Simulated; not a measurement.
Reactions of C3H7FO2 (`CCOC(O)F`).

Isolated molecules relaxed with PBE0-D4/def2-TZVP; ΔE leaves out vibrations. CCSD(T)/CBS is the MP2 limit (def2-TZVPP, def2-QZVPP) plus CCSD(T) − MP2 in def2-TZVPP, frozen cores. def2 core potentials past Kr. For Hf outer-core shells are correlated without core-valence functions, which leaves a few kJ/mol of doubt a bond. Each species was taken in one conformer, which may not be the lowest.

Problem. Order these by ΔE at CCSD(T)/CBS, lowest first. (An estimate is asked.)
A. `CCOC(O)F` + `C[N](C)[Hf]([OH])([Cl])[N](C)C` → `CC[O][Hf]([Cl])([N](C)C)[N](C)C` + `OC(O)F`
B. `CCOC(O)F` + `C#CCC` → `C#CCCCC` + `OC(O)F`
C. `CCOC(O)F` + `[SiH3]S` → `OC(F)S[SiH3]` + `CCO`

Solution. B (-38.3 kJ/mol), A (-3.8 kJ/mol), C (+23.3 kJ/mol).

Largest T1 diagnostic: 0.014, for `C[N](C)[Hf]([OH])([Cl])[N](C)C`.

Wall times of runs on species here: PBE0-D4/def2-TZVP vibrational analysis (6 runs), 28 s to 2.7 min each. They ran on 2 to 4 threads of AMD EPYC 7R13 or Arm Neoverse V1 (where recorded), plus one NVIDIA H100 GPU for one of the runs. Some shared hosts and GPUs; development build.
